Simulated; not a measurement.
Results of a calculation; reference values are marked as such.
Rf5+, configuration [Rn] 5f13.

Code: a radial shooting solver on a logarithmic mesh with Libxc functionals. Model: Dirac Kohn-Sham, PBE, spin-unpolarised, spherical densities, point nucleus; open shells are shared between the two j in proportion to 2j + 1.

Energy parts (hartree):
total: -38773.7826
kinetic: 52038.0616
electron-nucleus: -104144.4152
Hartree: 13937.4785
exchange-correlation: -604.9076

Orbitals (lengths in bohr, moments of r in powers of bohr):
| orbital | occ. | eigenvalue (hartree) | <1/r> |
|---|---|---|---|
| 1s1/2 | 2 | -5800.678 | 158.3 |
| 2s1/2 | 2 | -1139.728 | 41.24 |
| 2p1/2 | 2 | -1102.112 | 40.98 |
| 2p3/2 | 4 | -837.1332 | 26.31 |
| 3s1/2 | 2 | -300.0609 | 14.67 |
| 3p1/2 | 2 | -283.2014 | 14.52 |
| 3p3/2 | 4 | -220.2008 | 10.61 |
| 3d3/2 | 4 | -195.3249 | 10.51 |
| 3d5/2 | 6 | -183.6622 | 9.847 |
| 4s1/2 | 2 | -83.34789 | 6.268 |
| 4p1/2 | 2 | -75.53577 | 6.135 |
| 4p3/2 | 4 | -58.13213 | 4.802 |
| 4d3/2 | 4 | -46.31681 | 4.632 |
| 4d5/2 | 6 | -43.31607 | 4.396 |
| 4f5/2 | 6 | -27.75276 | 4.168 |
| 4f7/2 | 8 | -26.90007 | 4.080 |
| 5s1/2 | 2 | -21.39685 | 2.861 |
| 5p1/2 | 2 | -18.11378 | 2.740 |
| 5p3/2 | 4 | -13.44430 | 2.225 |
| 5d3/2 | 4 | -8.76483 | 2.010 |
| 5d5/2 | 6 | -8.08274 | 1.914 |
| 6s1/2 | 2 | -4.90986 | 1.218 |
| 6p1/2 | 2 | -3.86470 | 1.101 |
| 6p3/2 | 4 | -3.03290 | 0.8943 |
| 5f5/2 | 5.57143 | -2.81237 | 1.463 |
| 5f7/2 | 7.42857 | -2.69678 | 1.424 |
| 6d3/2 | 0 | -1.85341 | 0.6857 |
| 6d5/2 | 0 | -1.77777 | 0.6555 |
| 7s1/2 | 0 | -1.72963 | 0.5325 |

The highest occupied level is 5f7/2 at -73.383 eV. For comparison, the ionisation energy in NIST's Atomic Spectra Database is 77 eV (theoretical). In exact Kohn-Sham theory the highest level is minus the ionisation energy, but local and semilocal functionals leave it too shallow, through self-interaction and a potential that decays too fast; potentials with the right tail come closer. Summed over all electrons, <r^2> = 40.00 bohr^2, which gives a Langevin (diamagnetic) susceptibility term of -31.7 x 10^-6 cm^3/mol.

Beside tabulated values, note that spin-unpolarised runs miss the spin-polarisation part of the exchange energy of open shells.

Time and hardware: the run behind this took 0.19 s of wall time on one thread (processor not recorded).
